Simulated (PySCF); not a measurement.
Dipole moment and polarisability of SiHMe2Cl

SiHMe2Cl, C2H7ClSi.
Geometry (PBE0-D3(BJ)/def2-SVP, Å), atoms numbered from 1 in this order:
```xyz
11
C2H7ClSi angstrom
Si    -0.2549   -0.4651    0.4348
H     -0.3167   -0.5860    1.9214
C      1.5124   -0.5074   -0.1643
H      2.0045   -1.4406    0.1488
H      2.0887    0.3387    0.2430
H      1.5468   -0.4553   -1.2634
C     -1.1723    1.0549   -0.1439
H     -2.2186    1.0351    0.1963
H     -1.1692    1.1101   -1.2434
H     -0.6979    1.9678    0.2508
Cl    -1.2247   -2.1376   -0.3492
```

Level: B3LYP/def2-SVPD (PySCF), static field, nuclei fixed, core orbitals frozen in the response. The polarisability tensor in these axes (au):

```
x   68.69  1.40  0.86
y    1.40 70.39  1.64
z    0.86  1.64 59.94
```

**Question.** Diagonalise the tensor; give its mean and Δα, where Δα² is half the sum of the squared differences of the eigenvalues.

**Answer.** Principal values 59.64, 67.90 and 71.48 au; mean 66.34 au = 9.83 Å³ = 10.94 × 10⁻⁴⁰ C²·m²/J; Δα = 10.51 au (16 % of the mean).

**Question.** What is the dipole moment, and where does it point?

**Answer.** (1.12, 1.93, 0.17) D, 2.24 D in size, pointing from the negative to the positive side. Measured along this direction, the outermost atoms are Cl11 at the negative end and H10 and H5 at the positive end.

**Question.** Find the Langevin capture rate constant for O2+ (31.990 u) meeting this molecule (94.001 u), k = 2.342 × 10⁻⁹ cm³/s × √(α in Å³ / reduced mass in u).

**Answer.** The reduced mass is 23.87 u, so k = 1.50 × 10⁻⁹ cm³/s. The formula leaves out the permanent dipole, which adds to the capture rate.

**Question.** Directions of the eigenvectors, and the extent of the frame along each?

**Answer.** Largest value along (0.48, 0.86, 0.16), where the nuclei span 3.89 Å; middle along (0.87, -0.49, -0.01), 4.89 Å; least along (-0.07, -0.14, 0.99), 3.30 Å. The strongest response doesn't lie along the longest of the three spans.

**Question.** Rayleigh depolarisation ratio (linearly polarised light, static tensor)?

**Answer.** ρ = 3Δα²/(45ᾱ² + 4Δα²) = 331.6/(198058 + 442.2) = 0.00167.

**Question.** Traceless (Buckingham) quadrupole moment about the centre of nuclear charge: eigenvalues?

**Answer.** -1.48, -0.32, 1.80 D·Å. The values depend on the origin, since the dipole doesn't vanish. The electronic extent ⟨r²⟩ about the same centre is 587 bohr², a root-mean-square distance of 1.81 Å for the 50 electrons.

Geometry: PBE0-D3(BJ)/def2-SVP; no solvent, vibrations or thermal averaging.

Timing: the TDDFT B3LYP/def2-SVPD run behind this (11 atoms in its input) took 77 s on one thread of Arm Neoverse V1, with a peak memory of 0.66 GiB. The host was shared with other jobs.
